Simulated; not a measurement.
Cost and result for the atomization energy of `BCN[SiH2]C` (15 atoms, 14 bonds).

Cartesian coordinates in Å:
```
B -1.202 1.360 -2.106
C -0.550 0.318 -1.171
N -0.539 0.582 0.247
Si -0.040 -0.548 1.442
C 1.758 -1.011 1.249
H -1.786 2.316 -1.677
H -1.152 1.183 -3.288
H -1.099 -0.616 -1.430
H 0.464 0.113 -1.553
H -1.124 1.353 0.523
H -0.291 0.107 2.755
H -0.834 -1.816 1.383
H 2.402 -0.134 1.342
H 2.049 -1.738 2.012
H 1.943 -1.469 0.273
```

The species carries charge 0 and has multiplicity 1. The structure was optimised at the PBE0-D4/def2-TZVP level. It is one conformer, not always the lowest. Program: an electronic-structure code. All runs use 4 threads of an Arm Neoverse V1 on a shared host. Times are those of one run each, without the atoms' runs, and a repeat can differ threefold. Electronic energies, without spin–orbit coupling; frozen cores. CCSD(T)/CBS adds CCSD(T) − MP2 in def2-TZVPP to the MP2 limit, and its time is that of the two runs behind it. T1 = 0.010. B3LYP takes the VWN-RPA correlation (the form of Gaussian; ORCA's B3LYP/G).

CCSD(T)/CBS is a level of theory with its own doubt, some kJ/mol a heavy atom from the limit and from the frozen cores, so smaller differences don't rank the functionals.

```csv
level,functions,wall time,atomization (kJ/mol),difference from CCSD(T)/CBS,per bond
PBE-D4/def2-TZVPP (with forces),306,3.8 s,5407.7,64.3,4.6
PBE0-D4/def2-TZVPP,306,3.9 s,5357.6,14.2,1.0
r2SCAN-D4/def2-TZVPP (with forces),306,6.5 s,5356.9,13.5,1.0
B3LYP-D4/def2-TZVPP (with forces),306,7 s,5376.3,32.9,2.3
B2PLYP/def2-TZVPP,306,7.5 s,5305.5,-37.9,-2.7
ωB97X-V/def2-TZVPP,306,11 s,5377.9,34.5,2.5
ωB97M-V/def2-TZVPP (with forces),306,16 s,5377.5,34.1,2.4
MP2/def2-QZVPP,598,36 s,5323.0,-20.4,-1.5
CCSD(T)/def2-TZVPP,306,18 min,5215.3,-128.1,-9.2
CCSD(T)/CBS(def2),–,19 min,5343.4,0.0,0.0
```

In def2-TZVPP, CCSD(T) changes the Hartree–Fock value by +1189.3 kJ/mol (the triples alone add +56.3 kJ/mol) and MP2 changes it by +1220.7 kJ/mol; breaking electron pairs costs correlation energy, which Hartree–Fock lacks. From PBE to PBE0 (25 % exact exchange), in def2-TZVPP and without D4, the atomization energy moves by −45.7 kJ/mol: exact exchange takes away binding that semilocal exchange gives to molecules. The D4 term adds +45.1 kJ/mol with B3LYP and +23.9 kJ/mol with PBE0; it sums over pairs of atoms, weighted by their polarisabilities, and B3LYP, whose exchange is more repulsive, gets the larger term.
